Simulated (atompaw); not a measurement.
PBE PAW (atompaw) dataset for Co (Z = 27), non-relativistic all-electron reference.

Co, PAW, made with atompaw 4.2.0.5 (PBE, non-relativistic). Core [Ne] 3s2, reference 3p6 3d7 4s2 4p0. Waves: 4s (bound); 4s channel at 4.6 Ry; 3p (bound); 4p (bound, empty); 3d (bound); 3d channel at -0.15 Ry. Local part: bessel scheme, radius 1.65 bohr. Core correction: smooth core density matched at 1.25 bohr. Augmentation charge: besselshape compensation charge, radius 1.90 bohr; PAW radius 2.45 bohr; waves and projectors: bloechl.

All-electron outer shells of the reference configuration (PBE, non-relativistic, ld1.x):

```csv
shell,level (eV),outermost node (bohr),outermost maximum (bohr)
3s,-99.89,0.32,0.67
3p,-65.10,0.29,0.68
3d,-8.51,–,0.66
4s,-5.36,0.97,2.35
4p,-1.31,1.05,3.25
```

Calculated quality:

```
Cutoffs needed                                           : 35 Ry and 45 Ry (the cutoffs (Ry, on a coarse ladder) from which the occupation-weighted sum of valence levels, in a spherical-Bessel basis at the reference potential, stays within 10 and 1 mRy of its value at 400 Ry)
Ghost test                                               : no extra level below or beside the all-electron valence levels (s, p, d, f tested) (spherical-Bessel basis up to 400 Ry, 20 bohr box)
Lowest eigenvalue of the overlap operator                : 0.47 (s channel)
Overlap eigenvalues printed by atompaw (projector basis) : 0.276, 0.867, 2.98, 9.25, 14.9, 21.1
Share of each valence orbital outside the PAW sphere     : 4s 61 %, 3p 0 %, 4p 86 %, 3d 4 %
```

Generation and tests took about 0.52 s on one core of a shared server CPU.
